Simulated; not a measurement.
All-electron atom: Th2+ in [Rn] 5f1 6d0.5 7d0.5 (fractional occupations, a model configuration). All-electron calculation, scalar-relativistic Kohn-Sham, MS2 meta-GGA, spin-unpolarised, spherical densities, finite nucleus; meta-GGA in the generalised Kohn-Sham scheme; Fermi nuclear charge, rms radius 5.7848 fm. Program: a radial shooting solver on a logarithmic mesh with Libxc functionals.

Unscreened Slater integrals over Kohn-Sham orbitals (eV). Empty in this configuration: 7s.

integral,value
"F0(7d,7d)",3.6288
"F2(7d,7d)",2.0137
"F4(7d,7d)",1.3997
"F0(7d,6d)",4.5200
"F2(7d,6d)",1.2363
"F4(7d,6d)",0.58823
"G0(7d,6d)",0.28943
"G2(7d,6d)",0.39095
"G4(7d,6d)",0.32779
"F0(7d,5f)",4.7717
"F2(7d,5f)",0.78863
"F4(7d,5f)",0.35762
"G1(7d,5f)",0.28601
"G3(7d,5f)",0.25811
"G5(7d,5f)",0.20660
"F0(7d,6p)",4.7216
"F2(7d,6p)",0.93304
"G1(7d,6p)",0.59003
"G3(7d,6p)",0.40709
"F0(7d,7s)",4.3345
"G2(7d,7s)",0.48260
"F0(6d,6d)",8.8355
"F2(6d,6d)",4.7249
"F4(6d,6d)",3.1654
"F0(6d,5f)",10.503
"F2(6d,5f)",4.0357
"F4(6d,5f)",2.3142
"G1(6d,5f)",2.9897
"G3(6d,5f)",2.1353
"G5(6d,5f)",1.5810
"F0(6d,6p)",10.234
"F2(6d,6p)",4.8943
"G1(6d,6p)",5.2560
"G3(6d,6p)",3.3210
"F0(6d,7s)",7.4373
"G2(6d,7s)",2.6655
"F0(5f,5f)",15.388
"F2(5f,5f)",7.4738
"F4(5f,5f)",4.7961
"F6(5f,5f)",3.4884
"F0(5f,6p)",13.816
"F2(5f,6p)",6.5977
"G2(5f,6p)",5.0678
"G4(5f,6p)",3.6275
"F0(5f,7s)",8.2526
"G3(5f,7s)",0.79556
"F0(6p,6p)",12.994
"F2(6p,6p)",7.1508
"F0(6p,7s)",8.0880
"G1(6p,7s)",0.85421
"F0(7s,7s)",6.6970

Derived for the open shells (J is the average intra-shell exchange parameter used in DFT+U). 5f: F4/F2 = 0.642, F6/F2 = 0.467, J = (286 F2 + 195 F4 + 250 F6)/6435 = 0.6130 eV. 6d: Racah B = F2/49 - 5 F4/441 = 0.06054 eV, C = 35 F4/441 = 0.2512 eV, C/B = 4.15, F4/F2 = 0.670, J = (F2 + F4)/14 = 0.5636 eV. 7d: Racah B = F2/49 - 5 F4/441 = 0.02523 eV, C = 35 F4/441 = 0.1111 eV, C/B = 4.40, F4/F2 = 0.695, J = (F2 + F4)/14 = 0.2438 eV.

Cost: the run behind this took 0.17 s (wall time) on one thread (processor not recorded).
